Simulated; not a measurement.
Reaction (redistribution): `C[CH2][Al]([SiH3])[Cl]` + `C[O][Al]([Cl])[Cl]` → `[CH3][Al]([SiH3])[Cl]` + `CC[O][Al]([Cl])[Cl]`

Calculated with an electronic-structure code (gas phase, PBE0-D4/def2-TZVP geometries, no zero-point term in ΔE). CCSD(T)/CBS is the MP2 limit (def2-TZVPP, def2-QZVPP) plus CCSD(T) − MP2 in def2-TZVPP, frozen cores. DFT in def2-TZVPP. B3LYP here is the variant with VWN-RPA as its local correlation; programs differ in this. One conformer a species, not always the lowest.

Problem. Is it downhill or uphill in electronic energy at CCSD(T)/CBS, and by how much? (An estimate is asked.)

Solution. The calculation gave: Downhill: ΔE = -0.32 eV.

Problem. What do these levels give: PBE-D4, r2SCAN-D4, B3LYP-D4, ωB97X-V, ωB97M-V, MP2/def2-TZVPP, CCSD/def2-TZVPP, CCSD(T)/def2-TZVPP, MP2/def2-QZVPP, HF/CBS(def2), MP2/CBS(def2), CCSD/CBS(def2)? (Estimate.)

Solution. Computed: PBE-D4 -0.30, r2SCAN-D4 -0.34, B3LYP-D4 -0.31, ωB97X-V -0.31, ωB97M-V -0.32, MP2/def2-TZVPP -0.31, CCSD/def2-TZVPP -0.31, CCSD(T)/def2-TZVPP -0.31, MP2/def2-QZVPP -0.31, HF/CBS(def2) -0.32, MP2/CBS(def2) -0.32, CCSD/CBS(def2) -0.32 eV.

Largest T1 diagnostic among the species: 0.011.

Wall-clock times of runs on species here (8 to 13 atoms): PBE-D4/def2-TZVPP single point (4 runs), 1.6 to 2.8 s each; CCSD(T)/def2-TZVPP single point (4 runs), 37 s to 3.4 min each. They ran on 2 to 4 threads of various Arm Neoverse and Intel Xeon processors (where recorded). Some hosts were shared, and the program was a development build.
